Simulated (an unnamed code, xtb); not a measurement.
C2H3Al2: which of two structures lies lower

We compare I, a doublet given by its coordinates, with II, a doublet given by its coordinates. Both are isolated molecules in the gas phase, relaxed with B3LYP-D3(BJ)/def2-SVP.

I (Å):

```yaml
atoms:
  - { symbol: C, position_ang: [0.7751, -0.6662, 2.7294] }
  - { symbol: C, position_ang: [0.3750, -1.5190, 3.5728] }
  - { symbol: Al, position_ang: [0.1825, -2.6155, 1.6889] }
  - { symbol: Al, position_ang: [1.2521, 0.1433, 1.0311] }
  - { symbol: H, position_ang: [0.1581, -1.8120, 4.5959] }
  - { symbol: H, position_ang: [0.1397, 1.0154, 0.3293] }
  - { symbol: H, position_ang: [2.7722, 0.0628, 0.6146] }
```

Close contacts (Å): C1–C2 1.26, C1–Al3 2.29, C1–Al4 1.94, C2–Al3 2.19, Al3–Al4 3.03, C2–H5 1.09, Al4–H6 1.58, Al4–H7 1.58.

II (Å):

```xyz
7

C     0.4009    0.3515    2.3047
C    -0.0301   -0.5527    1.5012
Al    1.6058   -1.2836    2.6560
Al   -0.8522   -1.8028    0.1849
H     3.0047   -1.3229    1.9208
H     1.2262   -2.2130    3.8771
H     0.2479    1.3819    2.6350
```

Close contacts (Å): C1–C2 1.28, C1–Al3 2.06, C2–Al3 2.13, C2–Al4 1.99, C1–H7 1.09, Al3–H5 1.58, Al3–H6 1.58.

Problem. Which of the two would you expect CCSD(T)/def2-SVP electronic energies to favour?

Solution. Structure I; the calculation gives E(II) − E(I) = +21.2 kJ/mol.

The same difference at several levels:

| level | geometry | E(II) − E(I) (kJ/mol) | departure from the last row (kJ/mol) | job, with rough time for the two |
| --- | --- | --- | --- | --- |
| B3LYP-D3(BJ)/def2-SVP | B3LYP-D3(BJ)/def2-SVP | +17.8 | −3.4 | optimisation, 2 min |
| HF/def2-SVP | B3LYP-D3(BJ)/def2-SVP | +10.8 | −10.4 | part of the CCSD(T) run |
| MP2/def2-SVP | B3LYP-D3(BJ)/def2-SVP | +31.9 | +10.7 | part of the CCSD(T) run |
| CCSD(T)/def2-SVP | B3LYP-D3(BJ)/def2-SVP | +21.2 |  | single point, 26 s |

The levels shown agree on the order. The largest departure from CCSD(T)/def2-SVP is that of MP2/def2-SVP, 10.7 kJ/mol. Levels run at GFN2-xTB geometries aren't shown.

With harmonic frequencies from B3LYP-D3(BJ)/def2-SVP (ideal gas, rigid rotor, one conformer each, 400 K, 1 atm): on the last row, ΔE + ΔZPE = +20.5, ΔH = +20.5, ΔG = +18.7 kJ/mol.

Open shells are spin-unrestricted, with notable spin contamination under HF/def2-SVP, MP2/def2-SVP, CCSD(T)/def2-SVP. The correlated steps freeze 12 core orbitals. Programs: unnamed code; the last row on 1 thread of Intel(R) Xeon(R) Platinum 8259CL CPU @ 2.50GHz (Skylake/Cascade Lake) on a shared host.
